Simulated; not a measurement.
Cartesian coordinates in Å:
```
C 0.2748 -0.9993 -1.1699
O -0.5432 -0.2220 -0.3240
Mo -0.3343 0.9202 1.0989
O 1.2819 0.9465 1.5293
O -1.2081 0.3449 2.4052
F -0.9048 2.6184 0.6430
H 0.0443 -2.0552 -1.0134
H 1.3332 -0.8205 -0.9629
H 0.0561 -0.7330 -2.2062
```

The species carries charge 0 and has multiplicity 1. Mo: def2 effective core potential.

**Question.** List the r2SCAN/def2-TZVPP orbital energies in eV. (Best estimate.)

**Answer.** Computed: Occupied: -666.59, -517.38, -516.77, -516.52, -275.31, -71.96, -45.39, -45.25, -45.05, -30.74, -27.42, -24.54, -24.24, -18.55, -13.42, -12.70, -12.60, -12.31, -11.75, -11.44, -10.90, -10.60, -9.73, -9.50, -9.25, -8.49, -8.18, -8.05. Lowest empty: -3.09, -2.92, -1.88, -0.96, -0.35, -0.11, 1.14, 1.47.
